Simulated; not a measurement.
Reactions of C$_{2}$H$_{6}$BrNSi, SMILES `C=C(Br)N[SiH3]`.

Gas-phase electronic energies from the program, PBE0-D4/def2-TZVP geometries. CCSD(T)/CBS adds triple-zeta CCSD(T) − MP2 to the extrapolated MP2 energy (def2 sets, frozen cores). This one scheme is used for every species. Functionals use def2-TZVPP. Elements past krypton have def2 core potentials. For As, Br, Cd outer-core shells are correlated without core-valence functions, which leaves a few kJ/mol of doubt a bond. Scalar relativity is left out up to krypton. Each species was taken in one conformer, which may not be the lowest.

```csv
reaction,r2SCAN-D4 (kJ/mol),ωB97X-V (kJ/mol),PBE-D4 (kJ/mol),CCSD/CBS(def2) (kJ/mol),CCSD(T)/CBS(def2) (kJ/mol)
`C=C(Br)N[SiH3]` + `CNCS` → `CNCS[SiH3]` + `C=C(N)Br`,-28,-17,-31,-13,-16
`C=C(Br)N[SiH3]` + `N[SiH2]S` → `[SiH3]N[SiH2]S` + `C=C(N)Br`,-9,-8,-8,-8,-7
`C=C(Br)N[SiH3]` + HCl → `[SiH3]Cl` + `C=C(N)Br`,-47,-45,-46,-43,-41
`C=C(Br)N[SiH3]` + `[SiH3]C[AsH2]` → `[SiH3]C[AsH][SiH3]` + `C=C(N)Br`,19,24,11,25,24
`C=C(Br)N[SiH3]` + `[OH][Cd][F]` → `[F][Cd][O][SiH3]` + `C=C(N)Br`,-54,-57,-45,-55,-52
`C=C(Br)N[SiH3]` + `NCS` → `NCS[SiH3]` + `C=C(N)Br`,-11,-5,-14,-2,-4
```

Largest T1 diagnostic: 0.017, for `[OH][Cd][F]`.

Wall-clock times of runs on species here (2 to 14 atoms): PBE-D4/def2-TZVPP single point (14 runs), 0.25 to 3.9 s each; CCSD(T)/def2-TZVPP single point (14 runs), 0.25 s to 7.1 min each. They ran on 2 to 4 threads of various AMD EPYC, Arm Neoverse and Intel Xeon processors (where recorded). Some hosts were shared, so the times are rough. The program was a development build.
